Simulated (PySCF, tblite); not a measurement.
Isomers of C6H6F2S, one GFN2-xTB conformer each. Single-point energies are computed at PBE0/pcSseg-1 (PySCF, gas phase, no added dispersion term), electronic only.

Question: Rank them by PBE0/pcSseg-1 energy, lowest first (kcal/mol).
A. `FC1(F)[C@@H]2CC(=S)[C@H]1C2`
B. `[F:1][CH:2]([F:3])[C:4]1=[CH:5][C:6](=[S:7])[CH2:8][CH2:9]1` with F1–C2–C4–C5 -124°
C. `[F:1][CH:2]([F:3])[C@@H:4]1[CH:5]=[CH:6][C:7](=[S:8])[CH2:9]1` with F1–C2–C4–C5 -63°

Answer: B (0.0), C (0.2), A (13.7).

As drawn, the lowest has a C=C bond outside aromatic rings, which the highest lacks; the highest has a four-membered ring, which the lowest lacks. Neighbours under 2.5 kcal/mol apart (FC(F)C1=CC(=S)CC1 and FC(F)[C@@H]1C=CC(=S)C1) can change places with a better method, another conformer or zero-point energy. GFN2-xTB itself gives, in the same order: 0.0, 1.1, 4.0. Both levels put the same isomer lowest; measured from each level's own lowest isomer, the values differ by up to 9.7 kcal/mol (FC1(F)[C@@H]2CC(=S)[C@H]1C2: 4.0 against 13.7).

Q: Which frontier levels, dipoles and rotational constants go with these structures?

A: 
```tsv
SMILES	HOMO (eV, PBE0/pcSseg-1)	LUMO (eV)	dipole (D)	A, B, C (MHz)
FC(F)C1=CC(=S)CC1	-6.48	-2.74	1.46	3664, 653.2, 618.9
FC(F)[C@@H]1C=CC(=S)C1	-6.49	-2.66	1.97	3382, 721.5, 625.1
FC1(F)[C@@H]2CC(=S)[C@H]1C2	-6.54	-2.15	3.00	2703, 1070, 982.8
```

Q: What happens when harmonic zero-point energies from GFN2-xTB frequencies are added?

A: 
```tsv
SMILES	ZPE (kcal/mol)	electronic (kcal/mol)	with ZPE (kcal/mol)
FC(F)C1=CC(=S)CC1	65.8	0.0	0.0
FC(F)[C@@H]1C=CC(=S)C1	66.0	0.2	0.3
FC1(F)[C@@H]2CC(=S)[C@H]1C2	67.1	13.7	15.0
```

The zero-point energies span 1.3 kcal/mol. The order is unchanged.

Wall times with 15 atoms in the input: PBE0/pcSseg-1 NMR shielding in PySCF (3 runs), 32 to 43 s each. They ran on one thread of Intel Xeon. Each time covers all that its run computed. The hosts were shared, so the times are rough.
